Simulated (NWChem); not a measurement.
```csv
,SMILES,formula,geometry optimised at
A,[I][GaH][I],GaHI2,PBE0/def2-SVP
B,[AlH]([O]C)[F],CH4AlFO,PBE0/def2-SVP
C,[OH][TiH2][OH],TiH4O2,B3LYP/6-31G* (spherical d)
D,B(Br)F,BHBrF,PBE0/def2-SVP
```

**Question.** Rank by dipole moment, lowest first, as NWChem gives it at SCAN/def2-SVP; def2 core potentials past Kr. Flexible species stand in one conformer each, which need not be the lowest.

**Answer.** D (0.59 D), A (0.95 D), B (1.32 D), C (4.09 D)
